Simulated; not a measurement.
Question: All-electron atom: the berkelium ion Bk32+ in [Kr] 4d10 4f14 5s2 5p3. Calculated with a radial shooting solver on a logarithmic mesh with Libxc functionals: Dirac Kohn-Sham, LB94 model potential, spin-unpolarised, spherical densities, finite nucleus; open shells fill j = l - 1/2 first; Fermi nuclear charge, rms radius 5.82 fm (estimated from 0.836 A^(1/3) + 0.57 fm). Some entries of the table are withheld. Estimate them.

orbital,occ.,eigenvalue (hartree),<1/r> (bohr^-1)
1s1/2,2,-4890.697,135.2
2s1/2,2,(1),34.64
2p1/2,2,(2),34.72
2p3/2,4,(3),24.29
3s1/2,2,-273.2759,12.53
3p1/2,2,-259.4379,12.48
3p3/2,4,-216.1221,9.711
3d3/2,4,(4),9.620
3d5/2,6,(5),9.094
4s1/2,2,-96.60965,5.408
4p1/2,2,-90.19535,(6)
4p3/2,4,-78.44608,(7)
4d3/2,4,-68.15905,4.207
4d5/2,6,-66.00683,4.023
4f5/2,6,-52.51945,3.806
4f7/2,8,-51.91427,3.737
5s1/2,2,-45.91402,2.654
5p1/2,2,-43.12192,2.577
5p3/2,1,-39.34256,2.242

Answer: 
(1) 2s1/2 eigenvalue (hartree): -962.2709
(2) 2p1/2 eigenvalue (hartree): -932.8398
(3) 2p3/2 eigenvalue (hartree): -747.8228
(4) 3d3/2 eigenvalue (hartree): -193.9847
(5) 3d5/2 eigenvalue (hartree): -185.4453
(6) 4p1/2 <1/r> (bohr^-1): 5.317
(7) 4p3/2 <1/r> (bohr^-1): 4.364

Run time: the calculation behind this needed 0.18 s of wall time on one thread (processor not recorded).
